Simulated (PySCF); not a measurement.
# Polarisability and C₆ of Th⁶⁴⁺ (thorium, charge +64)

[Ar] 3d8, high-spin 3F determinant. Calculation: PySCF 2.14, in an even-tempered Gaussian basis (16 s from 19 bohr⁻², ratio 2.5; 10 p from 25 bohr⁻², ratio 2.5; 7 d from 25 bohr⁻², ratio 2.5; 4 f from 97 bohr⁻², ratio 2.7; 3 g from 150 bohr⁻², ratio 2.7); the non-relativistic Hamiltonian (point nucleus). Coupled (time-dependent) response in atomic units; α is the mean over directions.

| method | mean α (bohr³) | C₆ (like pair) | S(−4) |
| --- | --- | --- | --- |
| UHF | 0.001056 | 5.532e-05 | 1.923e-06 |
| PBE0 | 0.001062 | 5.527e-05 | 2.052e-06 |

S(−4) is the Cauchy moment in α(ω) = α(0) + S(−4) ω² + …

Spin-orbit coupling is absent.

α(iu) at PBE0:

```csv
u (hartree),α(iu) (bohr³)
0,0.001062
7.00,0.0009767
14.0,0.0008291
28.0,0.0006459
42.0,0.0005654
56.0,0.0005180
70.0,0.0004818
105,0.0004059
140,0.0003406
210,0.0002396
350,0.0001279
```

For an ion, C₆ is the dispersion term alone; charge-induced terms of lower order in 1/R come first.

A non-relativistic calculation at this Z misses sizeable relativistic shifts. Spin-orbit coupling is strong in this species (close to jj coupling), so the high-spin LS determinant is a model state, not a physical level.
